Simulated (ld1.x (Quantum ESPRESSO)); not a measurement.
# Pseudopotential generation for Cs (Z = 55): PAW, PBE, scalar-relativistic.

ld1.x (Quantum ESPRESSO) 7.5 input, shortened:

```
&input
   title='Cs', zed=55., rel=1, dft='PBE', iswitch=3,
   config='[Xe] 5d1 6s0 6p0'
 /
 &inputp
   pseudotype=3, lpaw=.true., tm=.true., lloc=-1, rcloc=4.30,
   nlcc=.true., rcore=2.00,
   which_augfun='BESSEL', rmatch_augfun=2.40
 /
6
6S  1  0   0.00   0.00  3.25  4.55  0.0
6S  1  0   0.00   1.00  3.25  4.55  0.0
6P  2  1   0.00   0.00  3.60  4.15  0.0
6P  2  1   0.00   1.35  3.60  4.15  0.0
5D  3  2   1.00   0.00  3.95  4.35  0.0
5D  3  2   0.00   1.85  3.95  4.35  0.0
 &test
   configts(1)='5d1 6s0 6p0'
 /
```

All-electron outer shells of the reference configuration (PBE, scalar-relativistic, ld1.x):

```
shell  level (eV)  outermost node (bohr)  outermost maximum (bohr)
   5s      -26.87                   0.82                      1.54
   5p      -13.69                   0.89                      1.79
   6s       -2.22                   2.11                      4.68
   6p       -0.94                   2.61                      7.34
   5d       -0.58                   1.06                      3.46
```

(1) Is the overlap operator S = 1 + Σ q|β⟩⟨β| positive definite (Bessel basis up to 400 Ry)?

Answers

(1) No: its lowest eigenvalue is -1.764, in the s channel, so the generalised eigenproblem breaks down once the basis is large enough.

Test run stopped at test 3 of 4 (negative rho), 2 before it not solved. Not counted: 5d0 6s1 6p0 (solver errors, printed error -1.8 eV); 5d0 6s0.5 6p0 (solver errors, printed error -508 meV).

The ghost test of this file was not conclusive. Its overlap operator is not positive definite in a basis up to 400 Ry (lowest eigenvalue s -1.76, p -0.10), so the file is unfit for use: the generalised eigenproblem breaks down once the basis is large enough, and its test numbers describe a broken file.

The calculation behind this needed 2 s of wall time on one thread (processor not recorded).
